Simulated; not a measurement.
Zero-point energy: BLYP/6-31G* against CCSD(T) for 7 period-4 main-group species (kcal/mol; each level at its own relaxed geometries; where no basis is named, def2-TZVP; correlated levels with the program's default frozen cores; DFT functionals carry a dispersion term only where D3 is named; B3LYP without a tag has the VWN-RPA local term).

```json
[
 {"species": "[GeH3]+, singlet", "quantity": "harmonic zero-point energy", "BLYP/6-31G*": "12.52"},
 {"species": "SeH2, singlet", "quantity": "harmonic zero-point energy", "BLYP/6-31G*": "8.14"},
 {"species": "GaH3, singlet", "quantity": "harmonic zero-point energy", "BLYP/6-31G*": "11.10"},
 {"species": "AsH3, singlet", "quantity": "harmonic zero-point energy", "BLYP/6-31G*": "13.19"},
 {"species": "GeH4, singlet", "quantity": "harmonic zero-point energy", "BLYP/6-31G*": "17.75"},
 {"species": "[GaH2]+, singlet", "quantity": "harmonic zero-point energy", "BLYP/6-31G*": "7.48"},
 {"species": "GeHF, singlet", "quantity": "harmonic zero-point energy", "BLYP/6-31G*": "4.42"}
]
```

Task: In which direction, and by how much, should these BLYP/6-31G* values differ from CCSD(T)?

Result: Over these rows BLYP/6-31G* lies above CCSD(T) in 0 and below it in 7. Mean signed difference -0.67 kcal/mol (median -0.71), mean absolute 0.67 kcal/mol. Range: -1.03 (GeH4, singlet) to -0.42 (GeHF, singlet); the mean absolute value is 5.9 % of the mean CCSD(T) value.

| species | quantity | BLYP/6-31G* | B3LYP/6-31G* | CCSD(T) | BLYP/6-31G* − CCSD(T) |
|---|---|---|---|---|---|
| GeH4, singlet | harmonic zero-point energy | 17.75 | 18.33 | 18.78 | -1.03 |
| [GeH3]+, singlet | harmonic zero-point energy | 12.52 | 12.97 | 13.33 | -0.81 |
| AsH3, singlet | harmonic zero-point energy | 13.19 | 13.70 | 13.93 | -0.74 |
| GaH3, singlet | harmonic zero-point energy | 11.10 | 11.46 | 11.81 | -0.71 |
| [GaH2]+, singlet | harmonic zero-point energy | 7.48 | 7.73 | 8.02 | -0.54 |
| SeH2, singlet | harmonic zero-point energy | 8.14 | 8.46 | 8.59 | -0.44 |
| GeHF, singlet | harmonic zero-point energy | 4.42 | 4.64 | 4.84 | -0.42 |

CCSD(T) is a level with limits of its own, so these are differences from it and not errors. Atoms up to krypton are treated without relativity. How the rows were picked: each rests on the lowest structure that CCSD(T) found for a species, here main-group singlets alone, and only if it has the bonds drawn (isomer and cluster sets apart). 7 such values of this class stand on points that pass the checks (modes over 15 cm⁻¹, clear bonding, no singlet with degenerate open orbitals and, where defined, T1 under 0.022 for singlets or 0.03 for open shells and <S²> within 0.1 of the pure value); d metals and atoms beyond krypton are not taken. For 7 of them BLYP/6-31G* reaches like points (same bonds, angles within 12°, torsions within 30°, angle sums at three-coordinate atoms within 8°) that pass too. All of them are shown. Differences are taken before rounding.

GeHF, singlet: The log notes that the restricted HF determinant, a minimum among restricted ones, is lowered by spin polarisation, as is common in HF with low-lying triplets, stretched bonds or diradicals.
